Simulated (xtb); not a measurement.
H11Si5, charge +1, singlet, at a GFN2-xTB geometry (a state made from the parent by changing its charge); GFN2-xTB (xtb 6.7.1).

Input for xtb:
```
$ xtb mol.xyz --gfn 2 --chrg 1 --json

# file mol.xyz
16

Si    -1.16448978    -0.13359737     1.90481182
Si     0.04780981     0.02046021    -0.08473223
Si    -0.01304980     2.34876037    -0.68009376
Si    -1.12709623    -1.42875830    -1.59944141
Si     2.22380649    -0.80742546     0.51158211
H     -1.78466999     0.91558987     2.72648815
H     -1.52644069    -1.30815609     2.71237428
H      0.57734654     3.13673348     0.39939263
H      0.75016653     2.51647866    -1.91175809
H     -1.40372408     2.74963630    -0.88134664
H     -0.55422175    -1.25083498    -2.92795835
H     -0.98770975    -2.81265771    -1.15596034
H     -2.53899570    -1.04960998    -1.58943093
H      2.66879956    -0.09915926     1.71044416
H      2.13551211    -2.23725306     0.79221083
H      3.12621007    -0.55291943    -0.60422692
```

The log (banner, timings and long lists left out):

```
   ID    Z sym.   atoms
    1   14 Si     1-5
    2    1 H      6-16

           -------------------------------------------------
          |                Calculation Setup                |
           -------------------------------------------------

           -------------------------------------------------
          |                 G F N 2 - x T B                 |
           -------------------------------------------------

          ...................................................
          :                      SETUP                      :
          :.................................................:
          :  # basis functions                  61          :
          :  # atomic orbitals                  56          :
          :  # shells                           26          :
          :  # electrons                        30          :
          :  max. iterations                   250          :
          :  Hamiltonian                  GFN2-xTB          :
          :  restarted?                      false          :
          :  GBSA solvation                  false          :
          :  PC potential                    false          :
          :  electronic temp.          300.0000000     K    :
          :  accuracy                    1.0000000          :
          :  -> integral cutoff          0.2500000E+02      :
          :  -> integral neglect         0.1000000E-07      :
          :  -> SCF convergence          0.1000000E-05 Eh   :
          :  -> wf. convergence          0.1000000E-03 e    :
          :  Broyden damping             0.4000000          :
          :  net charge                          1          :
          :  unpaired electrons                  0          :
          ...................................................

 iter      E             dE          RMSdq      gap      omega  full diag
   1    -13.7551827 -0.137552E+02  0.826E+00    1.97       0.0  T
   2    -13.8991968 -0.144014E+00  0.604E+00    1.04       1.0  T
   3    -13.8897793  0.941746E-02  0.313E+00    1.94       1.0  T
   4    -13.8296100  0.601693E-01  0.307E+00    0.74       1.0  T
   5    -13.9055981 -0.759881E-01  0.111E+00    1.80       1.0  T
   6    -13.9111208 -0.552266E-02  0.686E-01    1.64       1.0  T
   7    -13.9125103 -0.138954E-02  0.426E-01    1.57       1.0  T
   8    -13.9129431 -0.432822E-03  0.878E-02    1.54       1.0  T
   9    -13.9129979 -0.547227E-04  0.666E-02    1.52       1.0  T
  10    -13.9129992 -0.138273E-05  0.410E-02    1.51       1.0  T
  11    -13.9130002 -0.952202E-06  0.159E-02    1.52       1.6  T
  12    -13.9130002 -0.492324E-07  0.659E-03    1.52       3.8  T
  13    -13.9130003 -0.647443E-07  0.316E-03    1.52       7.9  T
  14    -13.9130003 -0.214857E-07  0.169E-03    1.52      14.8  T
  15    -13.9130003 -0.220538E-08  0.512E-04    1.52      48.9  T
  16    -13.9130003 -0.911982E-10  0.216E-04    1.52     115.9  T

   *** convergence criteria satisfied after 16 iterations ***

         :::::::::::::::::::::::::::::::::::::::::::::::::::::
         ::                     SUMMARY                     ::
         :::::::::::::::::::::::::::::::::::::::::::::::::::::
         :: total energy             -13.792875559126 Eh    ::
         :: gradient norm              0.000144972472 Eh/a0 ::
         :: HOMO-LUMO gap              1.518634953765 eV    ::
         ::.................................................::
         :: SCC energy               -13.912912045564 Eh    ::
         :: -> isotropic ES            0.112644164850 Eh    ::
         :: -> anisotropic ES         -0.016234545433 Eh    ::
         :: -> anisotropic XC         -0.006092588653 Eh    ::
         :: -> dispersion             -0.013318326386 Eh    ::
         :: repulsion energy           0.120036486438 Eh    ::
         :: add. restraining           0.000000000000 Eh    ::
         :: total charge               1.000000000000 e     ::
         :::::::::::::::::::::::::::::::::::::::::::::::::::::

           -------------------------------------------------
          |                Property Printout                |
           -------------------------------------------------

    * Orbital Energies and Occupations

         #    Occupation            Energy/Eh            Energy/eV
      -------------------------------------------------------------
         1        2.0000           -0.9508547             -25.8741
       ...           ...                  ...                  ...
         3        2.0000           -0.8442255             -22.9725
         4        2.0000           -0.8427090             -22.9313
         5        2.0000           -0.7139228             -19.4268
         6        2.0000           -0.5877913             -15.9946
         7        2.0000           -0.5642390             -15.3537
         8        2.0000           -0.5631762             -15.3248
         9        2.0000           -0.5627703             -15.3138
        10        2.0000           -0.5612579             -15.2726
        11        2.0000           -0.5595383             -15.2258
        12        2.0000           -0.5594528             -15.2235
        13        2.0000           -0.5340613             -14.5325
        14        2.0000           -0.4955138             -13.4836
        15        2.0000           -0.4947690             -13.4633 (HOMO)
        16                         -0.4389602             -11.9447 (LUMO)
        17                         -0.3833435             -10.4313
        18                         -0.3690294             -10.0418
        19                         -0.3561255              -9.6907
        20                         -0.3529573              -9.6045
        21                         -0.3452479              -9.3947
        22                         -0.3268833              -8.8949
        23                         -0.3153141              -8.5801
        24                         -0.3108439              -8.4585
        25                         -0.3087545              -8.4016
        26                         -0.3070021              -8.3540
       ...                                ...                  ...
        56                          0.8443454              22.9758
      -------------------------------------------------------------
                  HL-Gap            0.0558088 Eh            1.5186 eV
             Fermi-level           -0.4666883 Eh          -12.6992 eV

     #   Z          covCN         q      C6AA      α(0)
     1  14 Si       2.768     0.411   178.481    29.335
     2  14 Si       3.646     0.185   105.730    19.716
     3  14 Si       3.661     0.388   100.222    19.188
     4  14 Si       3.662     0.388   100.221    19.188
     5  14 Si       3.662     0.388   100.221    19.188
     6   1 H        0.916    -0.003     3.109     2.758
     7   1 H        0.916     0.000     3.055     2.734
     8   1 H        0.919    -0.085     5.079     3.525
     9   1 H        0.920    -0.079     4.877     3.454
    10   1 H        0.919    -0.087     5.115     3.537
    11   1 H        0.920    -0.076     4.782     3.420
    12   1 H        0.919    -0.083     5.001     3.498
    13   1 H        0.919    -0.095     5.398     3.634
    14   1 H        0.919    -0.096     5.415     3.640
    15   1 H        0.919    -0.084     5.019     3.504
    16   1 H        0.920    -0.075     4.757     3.411

 Mol. C6AA /au·bohr⁶  :       5920.248832
 Mol. C8AA /au·bohr⁸  :     285456.504397
 Mol. α(0) /au        :        143.729332

Wiberg/Mayer (AO) data.
largest (>0.10) Wiberg bond orders for each atom

 ---------------------------------------------------------------------------
     #   Z sym  total        # sym  WBO       # sym  WBO       # sym  WBO
 ---------------------------------------------------------------------------
     1  14 Si   3.244 --     2 Si   1.042     6 H    0.917     7 H    0.917
                             5 Si   0.111     4 Si   0.108
     2  14 Si   3.645 --     1 Si   1.042     3 Si   0.758     4 Si   0.750
                             5 Si   0.748
     3  14 Si   3.641 --     9 H    0.894     8 H    0.892    10 H    0.892
                             2 Si   0.758
     4  14 Si   3.638 --    11 H    0.895    12 H    0.893    13 H    0.892
                             2 Si   0.750     1 Si   0.108
     5  14 Si   3.637 --    16 H    0.895    15 H    0.893    14 H    0.892
                             2 Si   0.748     1 Si   0.111
     6   1 H    0.999 --     1 Si   0.917
     7   1 H    0.999 --     1 Si   0.917
     8   1 H    0.992 --     3 Si   0.892
     9   1 H    0.993 --     3 Si   0.894
    10   1 H    0.992 --     3 Si   0.892
    11   1 H    0.994 --     4 Si   0.895
    12   1 H    0.993 --     4 Si   0.893
    13   1 H    0.991 --     4 Si   0.892
    14   1 H    0.990 --     5 Si   0.892
    15   1 H    0.993 --     5 Si   0.893
    16   1 H    0.994 --     5 Si   0.895
 ---------------------------------------------------------------------------

Topologies differ in total number of bonds
Writing topology from bond orders to xtbtopo.mol

molecular dipole:
                 x           y           z       tot (Debye)
 q only:       -0.632      -0.092       1.042
   full:       -0.516      -0.090       0.861       2.560
molecular quadrupole (traceless):
                xx          xy          yy          xz          yz          zz
 q only:       -0.862       0.178      -2.629      -4.327      -0.486       3.492
  q+dip:       -1.505       0.153      -2.794      -5.700      -0.694       4.299
   full:        0.269       0.287      -2.952      -2.472      -0.185       2.683

           -------------------------------------------------
          | TOTAL ENERGY              -13.792875559126 Eh   |
          | GRADIENT NORM               0.000144972472 Eh/α |
          | HOMO-LUMO GAP               1.518634953765 eV   |
           -------------------------------------------------

normal termination of xtb
```
